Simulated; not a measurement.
Geometry optimisation, RKS PBE0-D4/STO-3G.

The input (input.yaml):

```yaml
crystal:
  periodic: [false, false, false]
  atoms:
    - { symbol: B, position_ang: [-0.6171, 1.8998, -0.0034] }
    - { symbol: Si, position_ang: [-0.1312, 0.0797, -0.0553] }
    - { symbol: C, position_ang: [1.1591, -0.5522, 1.0879] }
    - { symbol: C, position_ang: [-0.9544, -1.1009, -1.0975] }
    - { symbol: S, position_ang: [0.3275, -0.5344, -2.1404] }
    - { symbol: H, position_ang: [-1.2312, 2.348, 0.945] }
    - { symbol: H, position_ang: [0.047, 2.7275, -0.5724] }
    - { symbol: H, position_ang: [0.9346, -0.326, 2.1432] }
    - { symbol: H, position_ang: [2.1566, -0.0292, 0.9211] }
    - { symbol: H, position_ang: [1.3127, -1.6467, 0.9868] }
    - { symbol: H, position_ang: [-0.9236, -2.169, -0.7591] }
    - { symbol: H, position_ang: [-2.0032, -0.7518, -1.422] }
basis:
  gaussian: { orbitals: STO-3G }
hamiltonian:
  xc: pbe0
  dispersion: d4
relax:
  f_tol: 0.02
  max_steps: 40
scf:
  lower_state_search: "off"
output:
  orbitals: {}
```

Run as:

```bash
$ dft run input.yaml --threads 1 --pin off --max-ram 2048MiB --backend cpu --events-out ev --progress --plain --runs-dir out
```

**Question.** Where does it end, and by what steps?

**Answer.** The run converged. Limits of this set-up: minimal basis. After 14 steps the energy has fallen by 1.196 eV; H7 moved furthest, 1.32 Å.

```json
{"step": "0", "energy less start (eV)": "0.0000", "largest force component (eV/Å)": "4.586", "accepted": "yes"}
{"step": "1", "energy less start (eV)": "-0.7700", "largest force component (eV/Å)": "1.726", "accepted": "yes"}
{"step": "2", "energy less start (eV)": "-0.9178", "largest force component (eV/Å)": "0.462", "accepted": "yes"}
{"step": "3", "energy less start (eV)": "-0.9596", "largest force component (eV/Å)": "0.281", "accepted": "yes"}
{"step": "4", "energy less start (eV)": "-0.9728", "largest force component (eV/Å)": "0.127", "accepted": "yes"}
{"step": "5", "energy less start (eV)": "-1.0065", "largest force component (eV/Å)": "0.178", "accepted": "yes"}
{"step": "6", "energy less start (eV)": "-1.0266", "largest force component (eV/Å)": "0.703", "accepted": "yes"}
{"step": "7", "energy less start (eV)": "-1.0917", "largest force component (eV/Å)": "0.276", "accepted": "yes"}
{"step": "8", "energy less start (eV)": "-1.1398", "largest force component (eV/Å)": "0.288", "accepted": "yes"}
{"step": "9", "energy less start (eV)": "-1.1677", "largest force component (eV/Å)": "0.414", "accepted": "yes"}
{"step": "10", "energy less start (eV)": "-1.1846", "largest force component (eV/Å)": "0.157", "accepted": "yes"}
{"step": "11", "energy less start (eV)": "-1.1947", "largest force component (eV/Å)": "0.109", "accepted": "yes"}
{"step": "12", "energy less start (eV)": "-1.1962", "largest force component (eV/Å)": "0.020", "accepted": "yes"}
{"step": "13", "energy less start (eV)": "-1.1959", "largest force component (eV/Å)": "0.078", "accepted": "no"}
{"step": "14", "energy less start (eV)": "-1.1964", "largest force component (eV/Å)": "0.006", "accepted": "yes"}
```

```xyz
12
Properties=species:S:1:pos:R:3
B -0.501 1.973 0.025
Si 0.104 0.159 -0.148
C 1.149 -0.631 1.186
C -0.959 -1.011 -1.131
S 0.481 -0.506 -2.119
H -0.153 2.664 0.906
H -1.227 2.428 -0.774
H 0.622 -0.632 2.146
H 2.091 -0.091 1.328
H 1.390 -1.667 0.934
H -0.984 -2.061 -0.822
H -1.937 -0.680 -1.496
```

Run time: 14 s on 1 thread of AMD EPYC 9R45 96-Core Processor (Zen 5) (shared host), peak memory 0.16 GiB.
